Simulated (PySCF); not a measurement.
C₂F₅ (SMILES F[C](F)C(F)(F)F), doublet, geometry from GFN2-xTB; CCSD/STO-3G (PySCF).

Starting point, a job that works:

PySCF was given this input:
```python
from pyscf import gto, scf, cc

mol = gto.M(
    atom='''
F     1.33263497   -1.34508685   -0.09956568
C     0.89342460   -0.10323390   -0.22295752
F     1.69497119    0.76164160    0.37691203
C    -0.59425481    0.11916949   -0.07500397
F    -1.03231455   -0.08973964    1.18180137
F    -0.91885164    1.36923302   -0.39550019
F    -1.27588651   -0.70667185   -0.86500654
''',
    basis='sto-3g',
    spin=1,
    verbose=5,
)

mf = scf.UHF(mol)
mf.kernel()

mycc = cc.CCSD(mf)
mycc.kernel()
print('E(CCSD) = %.10f' % mycc.e_tot)
```

It converges to -565.16154 Eh.

Edit:
```diff
 mf = scf.UHF(mol)
-mf.kernel()
+mf.kernel
+print('E =', mf.e_tot)
```

Problem. What happens when this is run?

Solution. mf.kernel was named but not called. The script prints E = 0, as no SCF has run by then; the correlated step runs the SCF itself and ends at -565.16154 Eh, so the printed SCF energy alone is wrong.

Edit:
```diff
     basis='sto-3g',
-    spin=1,
 )
```

Problem. Predict the outcome of the edited job.

Solution. spin was left out for an open shell. The program stops before any SCF cycle: `RuntimeError: Electron number 57 and spin 0 are not consistent`.

Edit:
```diff
     atom='''
-F     1.33263497   -1.34508685   -0.09956568
-C     0.89342460   -0.10323390   -0.22295752
-F     1.69497119    0.76164160    0.37691203
-C    -0.59425481    0.11916949   -0.07500397
-F    -1.03231455   -0.08973964    1.18180137
-F    -0.91885164    1.36923302   -0.39550019
-F    -1.27588651   -0.70667185   -0.86500654
+F     2.51831512   -2.54184576   -0.18815187
+C     1.68832781   -0.19508380   -0.42132865
+F     3.20303134    1.43929403    0.71226051
+C    -1.12297884    0.22519770   -0.14173696
+F    -1.95079177   -0.16958334    2.23328092
+F    -1.73637795    2.58747541   -0.74738704
+F    -2.41107607   -1.33541626   -1.63462546
 ''',
```

Problem. Predict the outcome of the edited job.

Solution. Coordinates in bohr were typed where the program reads ångström. The run doesn't converge: `UCCSD not converged`.

Edit:
```diff
-mf = scf.UHF(mol)
+mf = scf.RHF(mol)
 mf.kernel()
```

Problem. What does the program do after this edit?

Solution. A restricted method was typed for an open shell. The run ends without an error and gives nearly the same energy, 33.1 µEh from the correct input's -565.16154 Eh.
